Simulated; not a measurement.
Reaction (substitution at a C–C bond): `CC=C=O` + `[OH][Au]` → `C[O][Au]` + `C=C=O`

Computed with an electronic-structure code on PBE0-D4/def2-TZVP structures; ΔE is electronic, products minus reactants. CCSD(T)/CBS is the MP2 limit (def2-TZVPP, def2-QZVPP) plus CCSD(T) − MP2 in def2-TZVPP, frozen cores. This one scheme is used for every species. Functionals use def2-TZVPP. B3LYP here is the variant with VWN-RPA as its local correlation; programs differ in this. def2 core potentials past Kr. For Au outer-core shells are correlated without core-valence functions, which leaves a few kJ/mol of doubt a bond.

| level | ΔE (kJ/mol) | difference from CCSD(T)/CBS |
| --- | --- | --- |
| revPBE-D4 | 43.5 | -10.4 |
| r2SCAN-D4 | 42.2 | -11.7 |
| PBE0-D4 | 50.5 | -3.4 |
| PBE-QIDH | 54.3 | 0.4 |
| revPBE | 44.5 | -9.4 |
| BLYP | 38.5 | -15.4 |
| PBE0 | 50.9 | -3.0 |
| B3LYP | 44.2 | -9.7 |
| r2SCANh | 45.0 | -8.9 |
| r2SCAN0 | 48.7 | -5.2 |
| RPA@PBE/def2-TZVPP | 45.2 | -8.7 |
| HF/def2-TZVPP | 47.8 | -6.1 |
| SCS-MP2/def2-TZVPP | 53.1 | -0.8 |
| CCSD/def2-TZVPP | 50.4 | -3.5 |
| MP2/CBS(def2) | 61.4 | 7.5 |
| CCSD/CBS(def2) | 55.4 | 1.5 |
| CCSD(T)/CBS | 53.9 | 0 |

Largest T1 diagnostic among the species: 0.033, so the coupled-cluster value is less sure than usual.

At CCSD(T), def2-SVP lies −10.2 kJ/mol from the extrapolated value and def2-TZVPP −5.0 kJ/mol. From r2SCAN to r2SCAN0 (25 % exact exchange), in def2-TZVPP and without D4, ΔE moves by +6.5 kJ/mol. Leaving LDA and LC-ωPBE aside and taking each functional with its dispersion term where it has one, the values, not all of them listed here, spread over 17.0 kJ/mol, from BLYP-D4 to PBE-QIDH.

CCSD(T)/CBS has its own doubt, a few kJ/mol and more with outer-core shells, so smaller differences from it don't rank the levels.

Wall-clock times of runs on species here (3 to 8 atoms): BLYP-D4/def2-TZVPP single point (4 runs), 0.7 to 2.4 s each on 2 threads; LC-wPBE/def2-TZVPP single point (2 runs), 1.3 to 1.7 s each on 2 threads; PBE0-D4/def2-TZVP relaxation (4 runs), 6 to 13 s each on 2 threads; CCSD(T)/def2-QZVPP single point (2 runs), 7 to 61 s each on 2 threads, plus one NVIDIA H100 GPU for one of the runs. The processor was Arm Neoverse V2 (where recorded). Some hosts and some GPUs were shared, and the program was a development build.
